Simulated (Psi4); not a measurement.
MP2, SCS-MP2 and SOS-MP2 from spin components

System: CH4F2OSi (SMILES C[Si](O)(F)F), singlet, at a GFN2-xTB geometry. Level: MP2/def2-SVPD in Psi4. Sums are taken with unrounded values, so a last digit can differ.

Psi4 was given this input:
```
memory 2 GB

molecule mol {
0 1
C     1.751348   -0.010039   -0.622427
Si   -0.017049   -0.011850   -0.005908
O    -0.877002   -1.114929   -0.791187
F    -0.731724    1.418387   -0.128203
F    -0.136128   -0.258294    1.574127
H     2.229285   -0.968274   -0.444629
H     2.336570    0.752944   -0.117402
H     1.794888    0.187786   -1.688739
H    -1.803446   -1.267734   -0.615768
}

set {
  basis def2-svpd
  reference rhf
  freeze_core true
}

energy('mp2')
print_variables()
```

It gave an SCF energy of -602.754990 Eh, a same-spin correlation energy of -0.219470 Eh and an opposite-spin one of -0.612362 Eh.

### Question
Work out the MP2, SCS-MP2 (6/5 and 1/3) and SOS-MP2 (1.3 and 0) correlation and total energies.

### Answer
MP2: -0.612362 + (-0.219470) = -0.831831 Eh, total -603.586821 Eh, as the program printed. SCS-MP2: 1.2 × (-0.612362) + (-0.219470)/3 = -0.807991 Eh, total -603.562980 Eh. SOS-MP2: 1.3 × (-0.612362) = -0.796070 Eh, total -603.551060 Eh. Opposite spins carry 74 % of the MP2 correlation; same-spin pairs are already kept apart by exchange.
